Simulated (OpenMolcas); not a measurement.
# Ni2+: moving the ligands

Ni2+ with 6 ligands (cyanide (C-bound)) in trigonal antiprismatic coordination (D3d) at 2.07 Å, a polar angle of 55.8° against the regular 54.74°. A charge of +0.667 e stands 2.6 Å behind each ligand. Ligand basis ANO-RCC-VDZP.
```
Ni    0.0000    0.0000    0.0000
C     0.0000    1.7127    1.1626
N     0.0000    2.6724    1.8141
C    -1.4832   -0.8563    1.1626
N    -2.3144   -1.3362    1.8141
C     1.4832   -0.8563    1.1626
N     2.3144   -1.3362    1.8141
C     0.0000   -1.7127   -1.1626
N     0.0000   -2.6724   -1.8141
C     1.4832    0.8563   -1.1626
N     2.3144    1.3362   -1.8141
C    -1.4832    0.8563   -1.1626
N    -2.3144    1.3362   -1.8141
```

```json
{"Program": "OpenMolcas 26.06", "Method": "SS-CASPT2, IPEA 0.25 Eh, imaginary shift 0.1 Eh (closed shells correlated: 3s 3p and the ligand valence shells)", "Basis": "ANO-RCC-VTZP [6s5p3d2f1g]", "Scalar Hamiltonian": "DKH2, point nucleus", "Active space": "8 electrons in 5 orbitals (3d)", "State averaging": "2S+1 = 3 even, 10 roots; 2S+1 = 1 even, 15 roots", "Spin-orbit coupling": "RASSI with atomic mean-field integrals over the reference wave functions"}
```

Runs around this geometry, states (labels of D3, the rotations of D3d). Energies in cm-1 above the lowest state or level, χT in cm3 K/mol.

```json
{"R (Å)": "2.01", "Polar angle / regular": "1.02", "Ground state": "3A2", "First state of that spin": "3A1 19830", "First gap with spin-orbit (degeneracies)": "1 (2, 1)", "χT at 300 K": "1.137", "First state of another spin": "1E 10280"}
{"R (Å)": "2.07", "Polar angle / regular": "1.02", "Ground state": "3A2", "First state of that spin": "3A1 16230", "First gap with spin-orbit (degeneracies)": "1 (1, 2)", "χT at 300 K": "1.172", "First state of another spin": "1E 11160"}
{"R (Å)": "2.2", "Polar angle / regular": "1.02", "Ground state": "3A2", "First state of that spin": "3A1 10570", "First gap with spin-orbit (degeneracies)": "2 (2, 1)", "χT at 300 K": "1.274", "First state of another spin": "1E 12370"}
{"R (Å)": "2.07", "Polar angle / regular": "1.122", "Ground state": "3A2", "First state of that spin": "3A1 16290", "First gap with spin-orbit (degeneracies)": "1 (2, 1)", "χT at 300 K": "1.171", "First state of another spin": "1E 10930"}
```

Taking the first state of the same spin as R^-n, n = -ln(10570 / 19830) / ln(2.2 / 2.01) = 7.0 between the shortest and longest distance.

Roots that are degenerate in the reference are averaged as groups; the widest CASPT2 spread within a group is 140 cm-1 (the 2-fold group of multiplicity 3 near 30700 cm-1 above the lowest state of its run, R = 2.01, ratio = 1.02). Shifts and gaps below about the spread of the groups concerned are not significant. Over all roots computed the reference weight is 0.55 to 0.56 in R = 2.01 in ratio = 1.02, 0.55 to 0.56 in R = 2.07 in ratio = 1.02, 0.55 to 0.57 in R = 2.2 in ratio = 1.02, 0.55 to 0.56 in R = 2.07 in ratio = 1.122; a low but even weight reflects the number of correlated electrons. A single d shell leaves out the double-shell effect, which counts most for late 3d ions, where the CASPT2 field can be off either way by tens of per cent. Ligand-to-metal charge-transfer states are missing. With cyanide B can be far above the real value. With no ligand orbital active B as a rule stays too high, so bands that hang on it stand too high and its fall with covalency is understated. With one d shell and no ligand orbital active, 10Dq can be off by tens of per cent for divalent 3d ions, low with halides held by bare charges and at times high in hosts, and the orbital part of g and χT goes as 1/10Dq. No π* orbital is active, which lowers the field, and the bond length is a model value, so 10Dq can be off either way by tens of per cent, and charge-transfer states below the high d-d states are missing. Free-ion shares, where given, are those of the reference states; single-state CASPT2 does not remix them (holds for R = 2.07, ratio = 1.02; R = 2.2, ratio = 1.02). No measured value stands beside these numbers; the geometry is a model, was not optimised and need not be the one that this ion takes.

Time and hardware: 4 timed runs behind this (inputs of 13 atoms) took 7.3 to 7.8 min of wall time each, on one thread of Arm Neoverse V1 or Intel Xeon Platinum 8488C (Sapphire Rapids). Launch command: `OMP_NUM_THREADS=1 MOLCAS_MEM=2457 MOLCAS_PROJECT=a pymolcas a.inp > a.log`. The machines were shared with other jobs, which can slow a run.
